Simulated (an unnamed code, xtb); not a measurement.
Final energies of C2H7Si (drawn as C[SiH]C), multiplicity 2 in kcal/mol relative to the start "every atom displaced at random, sigma 0.10 A", each level at its own relaxed geometry (xtb for GFN2-xTB, else the unnamed code in def2-TZVP; the unnamed code runs unrestricted). An optimiser finds the nearest stationary point, so a lower structure may exist.

GFN2-xTB has no spin polarisation.

The structure taken as zero, at B3LYP (VWN5)/def2-TZVP:

```xyz
10

C     -1.5625     0.1723     0.1505
Si     0.0226    -0.8406     0.2945
C      1.5652     0.2096     0.0166
H     -1.6421     0.6276    -0.8423
H     -2.4425    -0.4553     0.3032
H     -1.5877     0.9746     0.8909
H     -0.0057    -1.9701    -0.6808
H      1.5493     0.6646    -0.9794
H      2.4698    -0.3964     0.0942
H      1.6335     1.0137     0.7522
```
Charge 0, spin multiplicity 2.

| start | ends at B3LYP (VWN5) as | GFN2-xTB | PBE | B3LYP (VWN5) |
|---|---|---|---|---|
| positions of Si2 and C3 exchanged | C[CH][SiH3] (C1) | 3.4 | 20.1 | [?] |
| every atom displaced at random, sigma 0.10 A | same bonds (Cs) | 0.0 | 0.0 | 0.0 |

Task: Estimate the withheld B3LYP (VWN5) energies.

Result: 
- positions of Si2 and C3 exchanged, B3LYP (VWN5): 16.8
